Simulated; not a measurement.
Bh IV, configuration [Rn] 5f14 6d4. Method: scalar-relativistic Kohn-Sham, PBEsol, spin-polarised, spherical densities, point nucleus; open shells are filled with parallel spins first (spin-orbit coupling, left out, can overturn this in heavy ions); computed with a radial shooting solver on a logarithmic mesh with Libxc functionals.

Radial electron density D(r) = 4 pi r^2 rho(r):

| r (bohr) | D(r) (e/bohr) | spin D(r) |
|---|---|---|
| 0.00116 | 61.76 | -0.000295 |
| 0.00135 | 71.52 | -0.000337 |
| 0.001572 | 82.24 | -0.000381 |
| 0.001815 | 93.17 | -0.000425 |
| 0.002113 | 105.3 | -0.000472 |
| 0.00246 | 117.8 | -0.000517 |
| 0.002864 | 130.0 | -0.000559 |
| 0.003334 | 141.5 | -0.000597 |
| 0.003882 | 151.5 | -0.000631 |
| 0.004483 | 158.8 | -0.000662 |
| 0.005219 | 163.7 | -0.000700 |
| 0.006075 | 165.0 | -0.000755 |
| 0.007073 | 162.6 | -0.000845 |
| 0.008234 | 157.1 | -0.000994 |
| 0.009585 | 149.9 | -0.00122 |
| 0.01107 | 143.4 | -0.00150 |
| 0.01289 | 139.5 | -0.00181 |
| 0.015 | 141.6 | -0.00194 |
| 0.01747 | 151.5 | -0.00151 |
| 0.02033 | 168.9 | 0.000216 |
| 0.02348 | 189.2 | 0.00406 |
| 0.02734 | 209.1 | 0.0119 |
| 0.03182 | 220.2 | 0.0254 |
| 0.03705 | 217.8 | 0.0457 |
| 0.04313 | 203.0 | 0.0726 |
| 0.05021 | 184.5 | 0.103 |
| 0.05799 | 174.7 | 0.127 |
| 0.06751 | 180.9 | 0.137 |
| 0.07859 | 200.4 | 0.120 |
| 0.09149 | 217.0 | 0.0742 |
| 0.1065 | 213.2 | 0.0141 |
| 0.124 | 186.8 | -0.0241 |
| 0.1432 | 157.8 | -0.00446 |
| 0.1667 | 145.4 | 0.0823 |
| 0.1941 | 156.0 | 0.186 |
| 0.2259 | 167.5 | 0.215 |
| 0.263 | 155.3 | 0.129 |
| 0.3038 | 121.3 | 0.0153 |
| 0.3536 | 84.24 | 0.0213 |
| 0.4117 | 65.96 | 0.223 |
| 0.4793 | 64.86 | 0.457 |
| 0.5579 | 65.38 | 0.453 |
| 0.6495 | 58.10 | 0.158 |
| 0.7501 | 46.24 | -0.113 |
| 0.8733 | 34.31 | 0.00673 |
| 1.017 | 25.42 | 0.692 |
| 1.184 | 18.77 | 1.69 |
| 1.378 | 13.25 | 2.53 |
| 1.604 | 8.664 | 2.84 |
| 1.852 | 5.359 | 2.60 |
| 2.157 | 2.978 | 1.95 |
| 2.511 | 1.509 | 1.20 |
| 2.923 | 0.6758 | 0.607 |
| 3.402 | 0.2574 | 0.246 |
| 3.961 | 0.07971 | 0.0784 |
| 4.574 | 0.02059 | 0.0205 |
| 5.325 | 0.003585 | 0.00358 |
| 6.2 | 0.0004237 | 0.000424 |

D(r) has 5 maxima, at r = 0.00593, 0.0334, 0.0968, 0.230, 0.528 bohr, and minima at 0.0133, 0.0594, 0.165, 0.446 bohr, inside which lie 1.79, 10.59, 30.22, 62.95 electrons.

Timing: the calculation behind this needed 0.39 s (wall time) on one thread (processor not recorded).
